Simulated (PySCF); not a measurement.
Which level of theory gave which numbers?

Compound: CH₇FSSi₂.
Atom-mapped SMILES: `[F:1][SiH2:2][S:3][CH2:4][SiH3:5]` (hydrogens: H6, H7 on Si2; H8, H9 on C4; H10, H11, H12 on Si5)

The closed-shell ground state was solved 7 times with PySCF (density fitting, gas phase), always in the pcSseg-2 basis (299 functions), with these functionals: B3LYP, BHandHLYP, HF, LC-wPBE, PBE, PBE0 and wB97X-D. Geometry: PBE0-D3(BJ)/def2-SVP, one conformer, isolated molecule.

| row | total energy (Eh) | HOMO (eV) | LUMO (eV) | dipole (D) |
| --- | --- | --- | --- | --- |
| P | -1118.9008 | -6.13 | -1.33 | 1.06 |
| Q | -1118.9957 | -7.29 | -0.45 | 1.14 |
| R | -1116.9641 | -9.97 | 2.34 | 1.30 |
| S | -1119.4627 | -8.32 | 0.37 | 1.22 |
| T | -1119.1599 | -9.94 | 1.66 | 1.17 |
| U | -1119.5994 | -7.05 | -0.67 | 1.13 |
| V | -1119.4812 | -9.11 | 1.30 | 1.15 |

Q: Which functional belongs to which row?

A: P = PBE, Q = PBE0, R = HF, S = BHandHLYP, T = LC-wPBE, U = B3LYP, V = wB97X-D. By rising HOMO–LUMO gap: PBE (GGA) 4.80 eV; B3LYP (global hybrid, 20 % exact exchange) 6.38 eV; PBE0 (global hybrid, 25 % exact exchange) 6.84 eV; BHandHLYP (global hybrid, 50 % exact exchange) 8.69 eV; wB97X-D (range-separated hybrid) 10.41 eV; LC-wPBE (range-separated hybrid) 11.60 eV; HF (all exact exchange) 12.31 eV. Total energies of different functionals aren't bounds to one another; each is stationary for its own functional.

Shape of the structure used: `[F:1][SiH2:2][S:3][CH2:4][SiH3:5]`: F1–Si2–S3–C4 -64°, Si2–S3–C4–Si5 -89°.

wB97X-D is run here without its empirical dispersion term; that term would change no orbital, density or response property at a fixed geometry.

Wall times with 12 atoms in the input: HF/pcSseg-2 NMR shielding, 25 s; B3LYP/pcSseg-2 NMR shielding, 37 s; BHandHLYP/pcSseg-2 NMR shielding, 45 s; PBE0/pcSseg-2 NMR shielding, 47 s; PBE/pcSseg-2 NMR shielding, 50 s; wB97X-D/pcSseg-2 NMR shielding, 62 s; LC-wPBE/pcSseg-2 NMR shielding, 74 s. They ran on one thread of Arm Neoverse V1. This isn't a like-for-like benchmark. The hosts were shared, so the times are rough.
